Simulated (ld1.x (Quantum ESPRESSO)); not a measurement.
## U: excitation energies, all-electron against TM

ld1.x (Quantum ESPRESSO) 7.5 input, shortened:

```
&input
   title='U', zed=92., rel=1, dft='PBE', iswitch=3,
   config='[Rn] 5f3 6d1 7s2 7p0'
 /
 &inputp
   pseudotype=2, tm=.true., lloc=1,
   nlcc=.true., new_core_ps=.true., rcore=1.35
 /
4
6S  1  0   2.00   0.00  1.85  1.85  0.0
6D  3  2   1.00   0.00  3.40  3.40  0.0
5F  4  3   3.00   0.00  1.55  1.55  0.0
6P  2  1   6.00   0.00  2.30  2.30  0.0
 &test
   configts(1)='5f3 6s2 6p6 6d1 7s2 7p0'
 /
```

Occupied shells without a wave of their own: 7s. They enter only through the test configuration that unscreens the potential, and ld1.x also counts them in the model core charge.

Energies are relative to the spin-unpolarised reference configuration 5f3 6s2 6p6 6d1 7s2 7p0; without spin polarisation the order of configurations can differ from experiment.

ld1.x takes every shell without a wave as core, so the model core holds the 7s electrons as well and exchange and correlation see them twice. This cancels in the reference configuration, but the file is broken for other ones, and its errors say nothing about a proper core correction.

| valence configuration | charge | ΔE all-electron (eV) | error AE − PS (meV) |
| --- | --- | --- | --- |
| 5f3 6s2 6p6 6d1 7s1 7p0 | +1 | 6.706 | -750 |
| 5f3 6s2 6p6 6d1 7s0 7p0 | +2 | 18.754 | -2090 |
| 5f3 6s2 6p6 6d0 7s0 7p0 | +3 | 36.900 | -2966 |
| 5f3 6s2 6p5 6d1 7s2 7p0 | +1 | 27.588 | -44 |
| 5f3 6s1 6p6 6d1 7s2 7p0 | +1 | 52.818 | +4.8 |
| 5f3 6s2 6p6 6d1 7s1.5 7p0 | +0.5 | 2.721 | -308 |
| 5f3 6s2 6p6 6d0 7s2 7p0 | +1 | 5.397 | -80 |

The potential misses its own reference levels by up to 0.5 eV.

The run behind this took 2.1 s of wall time on one thread (processor not recorded).
